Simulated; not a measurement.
Reactions of H5PSi, SMILES `[SiH3]P`.

Computed with an electronic-structure code on PBE0-D4/def2-TZVP structures; ΔE is electronic, products minus reactants. CBS: MP2 limit from def2 TZ/QZ plus the TZ coupled-cluster correction, frozen cores. Small cases extrapolate CCSD(T) itself. DFT in def2-TZVPP. No spin–orbit coupling; open shells (•) take unrestricted orbitals. Spin–orbit coupling would lower the free atoms: a little for Si. Elements past krypton have def2 core potentials. Bonds to As, Se, Te are less sure, by a few kJ/mol each and by 10 to 20 or more in all where they break to atoms, as the def2 sets lack core-valence functions. Scalar relativity is left out up to krypton. One conformer a species, not always the lowest.

| reaction | B2PLYP (kJ/mol) |
| --- | --- |
| `[SiH3]P` + `OC[TeH]` → `[SiH3]OC[TeH]` + PH₃ | -68 |
| `[SiH3]P` + `C1N[SiH2]1` → `PN1C[SiH2]1` + SiH₄ | 19 |
| `[SiH3]P` + H₂ → PH₃ + SiH₄ | -8 |
| `[SiH3]P` → 5 H• + P• + Si• | 1888 |
| `[SiH3]P` + `F[SiH2][S][AlH2]` → `F[SiH2]P` + `[AlH2][S][SiH3]` | 13 |
| `[SiH3]P` + `O[SiH2]O` → `O[SiH2]OP` + SiH₄ | 30 |
| `[SiH3]P` + `S[SiH]1CO1` → `[SiH3]S[SiH]1CO1` + PH₃ | -41 |
| `[SiH3]P` + H₂Se → `P[SeH]` + SiH₄ | 0 |
| `[SiH3]P` + `NC[SeH]` → `NC[Se][SiH3]` + PH₃ | -48 |
| `[SiH3]P` + `[SiH3]C[AsH2]` → `[SiH3]C[AsH][SiH3]` + PH₃ | -6 |

Task: Give the CCSD(T)/CBS values in the same order. (Best estimate.)

Result: Computed: -66, 24, 0, 1916, 13, 35, -42, 3, -51, -8 kJ/mol.

Largest T1 diagnostic: 0.013, for `S[SiH]1CO1`.

Extrapolated directly: `[SiH3]P` + H₂ → PH₃ + SiH₄; `[SiH3]P` → 5 H• + P• + Si•.

Wall times of runs on species here (2 to 13 atoms): PBE0-D4/def2-TZVPP single point (21 runs), 0.05 to 6 s each; PBE0-D4/def2-TZVP relaxation (21 runs), 0.15 s to 3.1 min each; CCSD(T)/def2-TZVPP single point (21 runs), 0.1 s to 6.6 min each; PBE0-D4/def2-TZVP vibrational analysis (18 runs), 0.15 s to 3.5 min each. They ran on 2 to 4 threads of various AMD EPYC, Arm Neoverse and Intel Xeon processors (where recorded). Some hosts were shared, and the program was a development build.
